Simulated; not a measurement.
Reaction (substitution at a C–O bond): `CO[CH2][AlH][CH3]` + `C#CO` → `C#CO[CH2][AlH][CH3]` + CH₃OH

Gas-phase electronic energies from the program, PBE0-D4/def2-TZVP geometries. CCSD(T)/CBS is the MP2 limit (def2-TZVPP, def2-QZVPP) plus CCSD(T) − MP2 in def2-TZVPP, frozen cores. This one scheme is used for every species. DFT in def2-TZVPP. B3LYP here is the variant with VWN-RPA as its local correlation; programs differ in this. Each species was taken in one conformer, which may not be the lowest.

Question: Is it downhill or uphill in electronic energy at CCSD(T)/CBS, and by how much? (Best estimate.)

Answer: The calculation gave: Downhill: ΔE = -39.4 kJ/mol.

Question: What do these levels give: B3LYP-D4, ωB97M-V, SCS-MP2/def2-TZVPP, CCSD/def2-TZVPP, HF/def2-QZVPP, CCSD/CBS(def2)? (An estimate is asked.)

Answer: Computed: B3LYP-D4 -31.1, ωB97M-V -37.8, SCS-MP2/def2-TZVPP -38.7, CCSD/def2-TZVPP -34.5, HF/def2-QZVPP -26.5, CCSD/CBS(def2) -34.7 kJ/mol.

Largest T1 diagnostic among the species: 0.013.

The D4 term adds −3.6 kJ/mol with B3LYP and −1.8 kJ/mol with PBE0; it sums over pairs of atoms, weighted by their polarisabilities, and B3LYP, whose exchange is more repulsive, gets the larger term. In def2-TZVPP, CCSD(T) changes the Hartree–Fock value by −13.3 kJ/mol (the triples alone add −4.7 kJ/mol) and MP2 changes it by −15.6 kJ/mol.

Wall times of runs on species here (5 to 14 atoms): PBE0-D4/def2-TZVPP single point (4 runs), 0.45 to 4.7 s each; CCSD(T)/def2-TZVPP single point (4 runs), 2.7 s to 17 min each. They ran on 2 to 4 threads of Arm Neoverse V1 or Arm Neoverse V2 (where recorded). Some hosts were shared with other jobs. The program was a development build.
